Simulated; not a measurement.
Charge is removed step by step from the 6d up level of Np+, starting from [Rn] 5f4 6d(up 1, down 0) 7s1. All-electron calculation, non-relativistic Kohn-Sham, BLYP, spin-polarised, spherical densities, point nucleus; open shells are filled with parallel spins first (spin-orbit coupling, left out, can overturn this in heavy ions); relativity is left out, which matters for an element this heavy. Program: a radial shooting solver on a logarithmic mesh with Libxc functionals.

removed (e)	E - E(0) (eV)	eigenvalue (eV)	E minus straight line (eV)
0	0.000	-9.337	0.000
0.125	1.224	-10.254	-0.418
0.25	2.564	-11.187	-0.721
0.375	4.022	-12.137	-0.905
0.5	5.599	-13.101	-0.970
0.625	7.298	-14.079	-0.914
0.75	9.119	-15.071	-0.735
0.875	11.066	-16.076	-0.431
1	13.139	-17.093	0.000

Removing the whole electron costs 13.139 eV by Delta-SCF, against 9.337 eV from minus the eigenvalue at the starting occupation. Slater's transition state (half an electron removed) gives 13.101 eV. Integrating minus the eigenvalue over the occupation (Janak's theorem) gives 13.139 eV. The mean slope of the eigenvalue, de/dn, is 7.76 eV per electron.

Timing: 9 timed runs behind this needed 0.27 to 0.29 s of wall time each (median 0.28 s), on one thread (processor not recorded).
